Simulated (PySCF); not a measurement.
## Two-component Hartree-Fock for Rn³⁺ (radon, charge +3)

Start: [Xe] 4f14 5d10 6s2 6p3; 6p1/2 filled at m_j = -1/2, +1/2; 6p3/2 filled at m_j = +3/2. Calculated with PySCF 2.14 in x2c-TZVPall-2c (11s11p9d3f, 110 functions): generalised Hartree-Fock with the X2C-1e Hamiltonian and a Gaussian nucleus; one run each with spin-orbit coupling (SO) switched off, then screened by Boettger's factors.

```json
{"spinor shell": "1s1/2", "electrons": "2", "ε, spin-free (eV)": "-99014.8", "ε, screened SO (eV)": "-98962.3", "weight of nominal j (screened SO)": "1.000", "rms radius, screened SO (bohr)": "0.0169"}
{"spinor shell": "2s1/2", "electrons": "2", "ε, spin-free (eV)": "-18223.5", "ε, screened SO (eV)": "-18206.5", "weight of nominal j (screened SO)": "1.000", "rms radius, screened SO (bohr)": "0.0683"}
{"spinor shell": "2p1/2", "electrons": "2", "ε, spin-free (eV)": "-15487.5", "ε, screened SO (eV)": "-17491.9", "weight of nominal j (screened SO)": "1.000", "rms radius, screened SO (bohr)": "0.0575"}
{"spinor shell": "2p3/2", "electrons": "4", "ε, spin-free (eV)": "-15487.5", "ε, screened SO (eV)": "-14737.2", "weight of nominal j (screened SO)": "1.000", "rms radius, screened SO (bohr)": "0.0663"}
{"spinor shell": "3s1/2", "electrons": "2", "ε, spin-free (eV)": "-4571.0", "ε, screened SO (eV)": "-4564.9", "weight of nominal j (screened SO)": "1.000", "rms radius, screened SO (bohr)": "0.174"}
{"spinor shell": "3p1/2", "electrons": "2", "ε, spin-free (eV)": "-3786.5", "ε, screened SO (eV)": "-4242.1", "weight of nominal j (screened SO)": "1.000", "rms radius, screened SO (bohr)": "0.166"}
{"spinor shell": "3p3/2", "electrons": "4", "ε, spin-free (eV)": "-3786.5", "ε, screened SO (eV)": "-3611.1", "weight of nominal j (screened SO)": "1.000", "rms radius, screened SO (bohr)": "0.183"}
{"spinor shell": "3d3/2", "electrons": "4", "ε, spin-free (eV)": "-3017.0", "ε, screened SO (eV)": "-3093.1", "weight of nominal j (screened SO)": "1.000", "rms radius, screened SO (bohr)": "0.160"}
{"spinor shell": "3d5/2", "electrons": "6", "ε, spin-free (eV)": "-3017.0", "ε, screened SO (eV)": "-2961.3", "weight of nominal j (screened SO)": "1.000", "rms radius, screened SO (bohr)": "0.165"}
{"spinor shell": "4s1/2", "electrons": "2", "ε, spin-free (eV)": "-1155.9", "ε, screened SO (eV)": "-1153.5", "weight of nominal j (screened SO)": "1.000", "rms radius, screened SO (bohr)": "0.379"}
{"spinor shell": "4p1/2", "electrons": "2", "ε, spin-free (eV)": "-894.84", "ε, screened SO (eV)": "-1010.2", "weight of nominal j (screened SO)": "1.000", "rms radius, screened SO (bohr)": "0.381"}
{"spinor shell": "4p3/2", "electrons": "4", "ε, spin-free (eV)": "-894.84", "ε, screened SO (eV)": "-849.31", "weight of nominal j (screened SO)": "1.000", "rms radius, screened SO (bohr)": "0.416"}
{"spinor shell": "4d3/2", "electrons": "4", "ε, spin-free (eV)": "-600.20", "ε, screened SO (eV)": "-617.32", "weight of nominal j (screened SO)": "1.000", "rms radius, screened SO (bohr)": "0.420"}
{"spinor shell": "4d5/2", "electrons": "6", "ε, spin-free (eV)": "-600.20", "ε, screened SO (eV)": "-586.51", "weight of nominal j (screened SO)": "1.000", "rms radius, screened SO (bohr)": "0.431"}
{"spinor shell": "4f5/2", "electrons": "6", "ε, spin-free (eV)": "-278.28", "ε, screened SO (eV)": "-280.89", "weight of nominal j (screened SO)": "1.000", "rms radius, screened SO (bohr)": "0.440"}
{"spinor shell": "4f7/2", "electrons": "8", "ε, spin-free (eV)": "-278.28", "ε, screened SO (eV)": "-273.79", "weight of nominal j (screened SO)": "1.000", "rms radius, screened SO (bohr)": "0.443"}
{"spinor shell": "5s1/2", "electrons": "2", "ε, spin-free (eV)": "-260.27", "ε, screened SO (eV)": "-259.21", "weight of nominal j (screened SO)": "1.000", "rms radius, screened SO (bohr)": "0.821"}
{"spinor shell": "5p1/2", "electrons": "2", "ε, spin-free (eV)": "-181.32", "ε, screened SO (eV)": "-204.88", "weight of nominal j (screened SO)": "1.000", "rms radius, screened SO (bohr)": "0.872"}
{"spinor shell": "5d3/2", "electrons": "4", "ε, spin-free (eV)": "-88.013", "ε, screened SO (eV)": "-90.289", "weight of nominal j (screened SO)": "0.998", "rms radius, screened SO (bohr)": "1.12"}
{"spinor shell": "5d5/2", "electrons": "6", "ε, spin-free (eV)": "-88.013", "ε, screened SO (eV)": "-85.235", "weight of nominal j (screened SO)": "0.999", "rms radius, screened SO (bohr)": "1.15"}
{"spinor shell": "6s1/2", "electrons": "2", "ε, spin-free (eV)": "-56.493", "ε, screened SO (eV)": "-56.156", "weight of nominal j (screened SO)": "1.000", "rms radius, screened SO (bohr)": "1.92"}
{"spinor shell": "6p1/2", "electrons": "2", "ε, spin-free (eV)": "-40.638", "ε, screened SO (eV)": "-42.341", "weight of nominal j (screened SO)": "0.952", "rms radius, screened SO (bohr)": "2.17"}
{"spinor shell": "6p3/2", "electrons": "1", "ε, spin-free (eV)": "-40.638", "ε, screened SO (eV)": "-38.052", "weight of nominal j (screened SO)": "1.000", "rms radius, screened SO (bohr)": "2.37"}
```

(1) Where does 5p3/2 lie, and what is the 5p spin-orbit splitting (screened SO)?

```csv
quantity,spin-free,screened SO
E (hartree),-23534.83613,-23587.47157
M_J,3/2,3/2
⟨J²⟩,3.753,3.763
⟨L²⟩,0.000,1.710
⟨S²⟩,3.753,2.405
```

Each row is a mean over spinors that exchange with the open shell spreads, by up to 4.608 eV (6s1/2).

Breit and QED terms are absent; they matter most for the inner s and p1/2 levels.

Densities and radii are taken from the X2C orbitals without a picture-change correction, which distorts them close to the nucleus.

Without spin-orbit coupling the j labels of p, d and f shells carry no meaning; the spin-free column gives the mean over the occupied spinors of each nl shell.

Results:

(1) At -171.18 eV, 33.700 eV above 5p1/2.

Of two timed runs behind this, the shorter took 4.8 s of wall time and the longer 12 s, on one thread of Intel Xeon Platinum 8488C. The hosts were shared with other jobs, which can slow a run. Work shared with other runs, such as the integrals, isn't counted.
